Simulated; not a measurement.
Charge is removed step by step from the 5d (averaged over the sub-levels emptied) level of neutral nobelium, starting from [Rn] 5f14 7s2. Method: Dirac Kohn-Sham, PBE, spin-unpolarised, spherical densities, point nucleus; computed with a radial shooting solver on a logarithmic mesh with Libxc functionals.

| removed (e) | E - E(0) (eV) | eigenvalue (eV) | E minus straight line (eV) |
|---|---|---|---|
| 0 | 0.000 | -145.73 | 0.000 |
| 0.125 | 18.329 | -147.54 | -0.848 |
| 0.25 | 36.887 | -149.40 | -1.466 |
| 0.375 | 55.682 | -151.32 | -1.848 |
| 0.5 | 74.720 | -153.29 | -1.987 |
| 0.625 | 94.007 | -155.31 | -1.877 |
| 0.75 | 113.55 | -157.36 | -1.513 |
| 0.875 | 133.35 | -159.46 | -0.889 |
| 1 | 153.41 | -161.60 | 0.000 |

Removing the whole electron costs 153.41 eV by Delta-SCF, against 145.73 eV from minus the eigenvalue at the starting occupation. Slater's transition state (half an electron removed) gives 153.29 eV. Integrating minus the eigenvalue over the occupation (Janak's theorem) gives 153.41 eV. The mean slope of the eigenvalue, de/dn, is 15.9 eV per electron.

Timing: 9 timed runs behind this took 0.26 to 0.64 s of wall time each (median 0.29 s), on one thread (processor not recorded).
